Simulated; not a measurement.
Reactions of GeH8N2Si (`N[SiH](N)[GeH3]`).

Calculated with an electronic-structure code (gas phase, PBE0-D4/def2-TZVP geometries, no zero-point term in ΔE). CCSD(T)/CBS is the MP2 limit (def2-TZVPP, def2-QZVPP) plus CCSD(T) − MP2 in def2-TZVPP, frozen cores. This one scheme is used for every species, atoms too. Functionals use def2-TZVPP. Open shells (•) are unrestricted, without spin–orbit coupling. Spin–orbit coupling would lower the free atoms: a little for Si; clearly for Ge. Bonds to Ge, Se are less sure, by a few kJ/mol each and by 10 to 20 or more in all where they break to atoms, as the def2 sets lack core-valence functions. Scalar relativity is left out up to krypton. One conformer a species, not always the lowest.

```csv
reaction,r2SCAN-D4 (kJ/mol),B2PLYP (kJ/mol)
`N[SiH](N)[GeH3]` + `O[SiH3]` → `N[SiH](N)O[SiH3]` + GeH₄,-128,-133
`N[SiH](N)[GeH3]` + `CO[Si](O)([SiH3])Cl` → `N[SiH](Cl)[GeH3]` + `CO[Si](N)(O)[SiH3]`,-7,-6
`N[SiH](N)[GeH3]` → `[GeH3]`• + `N[SiH]N`•,298,304
`N[SiH](N)[GeH3]` + H₂O → `N[SiH](N)O` + GeH₄,-110,-116
`N[SiH](N)[GeH3]` + `[SiH3][SiH2]S` → `[SiH3][SiH2][S][GeH3]` + `N[SiH2]N`,-38,-42
`N[SiH](N)[GeH3]` + H₂ → `N[SiH2]N` + GeH₄,-5,-18
`N[SiH](N)[GeH3]` + `CC#C[SiH3]` → `CC#[C][GeH3]` + `N[SiH](N)[SiH3]`,41,40
`N[SiH](N)[GeH3]` → `N[SiH2]N` + `[GeH2]`,197,168
`N[SiH](N)[GeH3]` → Ge• + 8 H• + 2 N• + Si•,3757,3728
`N[SiH](N)[GeH3]` + `CB(Cl)[SeH]` → `N[SiH](N)Cl` + `C[B]([GeH3])[SeH]`,-21,-23
```

(1) Give the CCSD(T)/CBS values in the same order. (Estimate.)

Largest T1 diagnostic: 0.014, for `N[SiH]N`•.

Answers

(1) The calculation gave: -130, -6, 328, -107, -42, -9, 39, 180, 3789, -27 kJ/mol.

Wall-clock times of runs on species here (2 to 15 atoms): PBE0-D4/def2-TZVPP single point (22 runs), 0.05 to 8 s each on 2 to 4 threads, plus one NVIDIA H100 GPU for 3 of the runs; PBE0-D4/def2-TZVP vibrational analysis (14 runs), 0.15 s to 2.7 min each on 2 to 4 threads. They ran on various AMD EPYC and Arm Neoverse processors (where recorded). Some hosts and some GPUs were shared, and the program was a development build.
